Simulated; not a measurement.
Re4+, 71 electrons, occupied as [Xe] 4f14 5d3 (the NIST ground configuration).

All-electron calculation, Dirac Kohn-Sham, BLYP, spin-unpolarised, spherical densities, point nucleus; open shells fill j = l - 1/2 first. Program: a radial shooting solver on a logarithmic mesh with Libxc functionals.

Energy parts (eV):
total: -454850.77
kinetic: 514549.39
electron-nucleus: -1134916.87
Hartree: 174566.75
exchange-correlation: -9050.04

Orbitals (lengths in bohr, moments of r in powers of bohr; r(max) is where P^2 peaks):
orbital  occ.  eigenvalue (eV)      <r>   r(max)  small-component weight
1s1/2       2        -71614.92  0.01803  0.01123                8.03e-02
2s1/2       2        -12444.54  0.07557  0.06471                1.82e-02
2p1/2       2        -11908.66  0.06246  0.04801                1.83e-02
2p3/2       4        -10468.36  0.07053  0.05496                1.65e-02
3s1/2       2        -2914.677   0.1969   0.1822                6.02e-03
3p1/2       2        -2675.755   0.1870   0.1705                5.96e-03
3p3/2       4        -2362.976   0.2019   0.1847                5.43e-03
3d3/2       4        -1962.166   0.1765   0.1445                5.32e-03
3d5/2       6        -1894.275   0.1811   0.1484                5.17e-03
4s1/2       2        -642.9656   0.4404   0.4130                1.99e-03
4p1/2       2        -543.3466   0.4450   0.4124                1.90e-03
4p3/2       4        -470.3323   0.4785   0.4422                1.70e-03
4d3/2       4        -306.9178   0.4934   0.4381                1.50e-03
4d5/2       6        -293.4306   0.5048   0.4475                1.45e-03
5s1/2       2        -128.7571    1.029   0.9364                4.63e-04
5p1/2       2         -98.3130    1.121   0.9992                3.89e-04
4f5/2       6         -87.6822   0.5743   0.4141                1.05e-03
5p3/2       4         -86.9299    1.214    1.079                3.36e-04
4f7/2       8         -85.1631   0.5829   0.4190                1.03e-03
5d3/2       3         -46.2316    1.587    1.331                1.94e-04
5d5/2       0         -45.0098    1.627    1.365                1.86e-04
6s1/2       0         -39.7039    2.402    2.221                1.00e-04
6p1/2       0         -32.0941    2.716    2.515                8.08e-05
6p3/2       0         -30.1019    2.879    2.688                7.42e-05

The highest occupied level is 5d3/2 at -46.232 eV. For comparison, the ionisation energy in NIST's Atomic Spectra Database is 52 eV (theoretical). In exact Kohn-Sham theory the highest level is minus the ionisation energy, but local and semilocal functionals leave it too shallow, through self-interaction and a potential that decays too fast; potentials with the right tail come closer. Summed over all electrons, <r^2> = 31.99 bohr^2, which gives a Langevin (diamagnetic) susceptibility term of -25.3 x 10^-6 cm^3/mol.

Run on one thread of a shared host, so times are rough (Arm Neoverse N1): 0.26 s of CPU time, 0.26 s wall, 15 iterations on 2516 mesh points.

Beside tabulated values, note that spin-unpolarised runs miss the spin-polarisation part of the exchange energy of open shells.
